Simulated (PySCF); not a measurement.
C2H9AsGaNO.
SMILES: `CC(=O)[NH][GaH2-][AsH3+]`

Torsions of this conformer, `[CH3:1][C:2](=[O:3])[NH:4][GaH2-:5][AsH3+:6]`: C1–C2–N4–Ga5 180°, C2–N4–Ga5–As6 10°.

The closed-shell ground state was solved at several levels (PySCF, density fitting, gas phase). Geometry: PBE0-D3(BJ)/def2-SVP, one conformer, isolated molecule. The calculation is non-relativistic and has no spin–orbit coupling, an omission that weighs most on arsenic and gallium.

```tsv
level	basis functions	total energy (Eh)	HOMO (eV)	LUMO (eV)	gap (eV)	dipole (D)
B3LYP/pcJ-1 (pcSseg-1 on As, pcSseg-1 on Ga)	280	-4372.0438	-6.92	-0.33	6.59	1.03
PBE0/pcSseg-1	195	-4371.1340	-7.15	-0.04	7.11	1.04
```

Estimate the row for wB97X-D/def2-SVPD, a basis of 231 functions; the other rows only guide the guess.

Total energy -4371.7560 Eh, HOMO -9.05 eV, LUMO 1.37 eV, gap 10.42 eV, dipole 0.93 D.

Over all these levels, which gives the widest orbital gap and which the narrowest?

wB97X-D/def2-SVPD (range-separated hybrid) has the widest, 10.42 eV, and B3LYP/pcJ-1 (pcSseg-1 on As, pcSseg-1 on Ga) (global hybrid, 20 % exact exchange) the narrowest, 6.59 eV. Functional and basis both differ between the two, so the spread mixes both effects.

How far do the dipole and the HOMO energy spread over the levels?

The dipole runs from 0.93 to 1.04 D (mean 1.00 D) and the HOMO from -9.05 to -6.92 eV.

The pairwise dispersion term of wB97X-D wasn't added to the energies; at a given geometry it leaves orbitals and properties as they are.

Cost: 3 timed runs behind this (inputs of 15 atoms) took 60 s to 4.3 min of wall time each, on one thread of Intel Xeon at 2.8 GHz. Among them: PBE0/pcSseg-1 NMR shielding, 60 s; TDDFT wB97X-D/def2-SVPD, 4.3 min. The times give a sense of scale, and aren't a controlled comparison. The hosts were shared with other jobs.
